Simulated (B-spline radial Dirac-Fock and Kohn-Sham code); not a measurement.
**Form factor and incoherent scattering function of Fm⁺**

System: the Fm⁺ ion, configuration [Rn] 5f11 6d1 7s1 (not the ground configuration).

Input of the calculation (task.json; shells as n, l, electrons):

```json
{"items": [{
  "Z": 100,
  "q": 1,
  "cfg": [[1, 0, 2], [2, 0, 2], [2, 1, 6], [3, 0, 2], [3, 1, 6], [3, 2, 10], [4, 0, 2], [4, 1, 6], [4, 2, 10], [4, 3, 14], [5, 0, 2], [5, 1, 6], [5, 2, 10], [5, 3, 11], [6, 0, 2], [6, 1, 6], [6, 2, 1], [7, 0, 1]],
  "A": 257,
  "rrms": 5.8852,
  "do": ["scatter"],
  "s": [0.0, 0.05, 0.1, 0.15, 0.2, 0.25, 0.3, 0.35, 0.4, 0.45, 0.5, 0.6, 0.7, 0.8, 0.9, 1.0, 1.1, 1.2, 1.4, 1.6, 1.8, 2.0, 2.5, 3.0, 3.5, 4.0, 5.0, 6.0],
  "pz": [0, 0.1, 0.2, 0.3, 0.4, 0.5, 0.6, 0.8, 1.0, 1.2, 1.4, 1.6, 1.8, 2.0, 2.5, 3.0, 4.0, 5.0, 7.0, 10.0, 15.0, 20.0, 30.0, 40.0, 60.0, 100.0],
  "hv_scatter": [1000, 5000, 8047.8, 20000, 50000, 100000, 200000, 1000000]
}]}
```

Command: `python xray_run.py task.json out`

These are calculated numbers from a radial finite-basis atomic code; the model is relativistic Hartree-Fock (Dirac-Fock) wave functions, averaged over the configuration. f₀ is the Fourier transform of the spherical electron density, S the Waller-Hartree incoherent function, and s = sin θ/λ. The electron scattering factor follows from the Mott-Bethe formula f_e = 0.023934 Å⁻¹·(Z − f₀)/s².

| s (Å⁻¹) | f₀ | S | f_e (Å) |
| --- | --- | --- | --- |
| 0 | 99.000 | 0.000 | – |
| 0.05 | 97.731 | 1.545 | 21.721 |
| 0.1 | 94.451 | 4.783 | 13.281 |
| 0.15 | 90.119 | 8.220 | 10.511 |
| 0.2 | 85.382 | 11.496 | 8.747 |
| 0.25 | 80.571 | 14.497 | 7.440 |
| 0.3 | 75.891 | 17.271 | 6.411 |
| 0.35 | 71.486 | 19.905 | 5.571 |
| 0.4 | 67.432 | 22.422 | 4.872 |
| 0.45 | 63.749 | 24.806 | 4.285 |
| 0.5 | 60.417 | 27.053 | 3.789 |
| 0.6 | 54.664 | 31.211 | 3.014 |
| 0.7 | 49.871 | 35.038 | 2.449 |
| 0.8 | 45.806 | 38.577 | 2.027 |
| 0.9 | 42.310 | 41.848 | 1.705 |
| 1 | 39.263 | 44.889 | 1.454 |
| 1.1 | 36.569 | 47.724 | 1.255 |
| 1.2 | 34.148 | 50.343 | 1.095 |
| 1.4 | 29.894 | 54.871 | 0.856 |
| 1.6 | 26.217 | 58.517 | 0.690 |
| 1.8 | 23.043 | 61.549 | 0.568 |
| 2 | 20.384 | 64.217 | 0.476 |
| 2.5 | 15.878 | 70.038 | 0.322 |
| 3 | 13.447 | 74.943 | 0.230 |
| 3.5 | 11.772 | 78.865 | 0.172 |
| 4 | 10.242 | 81.864 | 0.134 |
| 5 | 7.570 | 86.032 | 0.088 |
| 6 | 5.882 | 88.886 | 0.063 |

f₀ starts at the number of electrons, 99, and has fallen to half at s ≈ 0.71 Å⁻¹. The sum of ⟨r²⟩ over the electrons is 71.83 bohr². For an ion f_e diverges as s goes to zero, because of the net charge.
